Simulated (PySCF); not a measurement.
# $^{29}$Si chemical shifts

Computational details: coordinates at the PBE0-D3(BJ)/def2-SVP level, NMR shieldings at PBE0/pcSseg-1/GIAO, in PySCF 2.14 (rapidly exchanging positions averaged, one computed conformer, in vacuum, relativity neglected).

Shieldings were converted by a linear fit to measured shifts: $^{29}$Si: δ = 279.39 − 0.832σ (rms 9.7 ppm, 87 shifts, 23.4 ppm with the 5 outliers that the fit left out vs TMS, solution or neat liquid). A few per cent of atoms miss by over 2 rms, more outside the fitted compound classes.

Q: Give the $^{29}$Si shifts of `CS[SiH3]`, `CS(=O)(=O)/C=C\O[SiH3]`, `OC[C@@H]1C[SiH2]N[SiH2]1`, `NC[Si@H]1CC[SiH2]O1`.

A: 
```json
{"compound": "CS[SiH3]", "environment": "silicon bonded to S, 3 H", "δ (ppm)": "-51.8"}
{"compound": "CS(=O)(=O)/C=C\\O[SiH3]", "environment": "silicon bonded to O, 3 H", "δ (ppm)": "-44.1"}
{"compound": "[OH:1][CH2:2][C@@H:3]1[CH2:4][SiH2:5][NH:6][SiH2:7]1", "environment": "Si7: silicon bonded to C, N, 2 H, in a 5-membered ring", "δ (ppm)": "-23.9"}
{"compound": "[OH:1][CH2:2][C@@H:3]1[CH2:4][SiH2:5][NH:6][SiH2:7]1", "environment": "Si5: silicon bonded to C, N, 2 H, in a 5-membered ring", "δ (ppm)": "-28.9"}
{"compound": "[NH2:1][CH2:2][Si@H:3]1[CH2:4][CH2:5][SiH2:6][O:7]1", "environment": "Si3: silicon bonded to 2 C, O, H, in a 5-membered ring", "δ (ppm)": "0.1"}
{"compound": "[NH2:1][CH2:2][Si@H:3]1[CH2:4][CH2:5][SiH2:6][O:7]1", "environment": "Si6: silicon bonded to C, O, 2 H, in a 5-membered ring", "δ (ppm)": "-13.9"}
```

Q: Order these by $^{29}$Si shift, lowest first.
A. O=S(=O)(O)C1C[SiH2]C1
B. C#C[SiH2]OC(C)=O
C. C[S@@](=O)CC(=O)O[SiH3]

A: B (-52.0 ppm, silicon bonded to C, O, 2 H), C (-39.1 ppm, silicon bonded to O, 3 H), A (-30.3 ppm, silicon bonded to 2 C, 2 H, in a 4-membered ring).

Run times: 7 timed runs behind this (PBE0/pcSseg-1 NMR shielding; inputs of 9 to 18 atoms) took 4.7 to 52 s of wall time each (median 28 s), on one thread of various Arm Neoverse processors (where recorded). Some hosts were shared with other jobs.
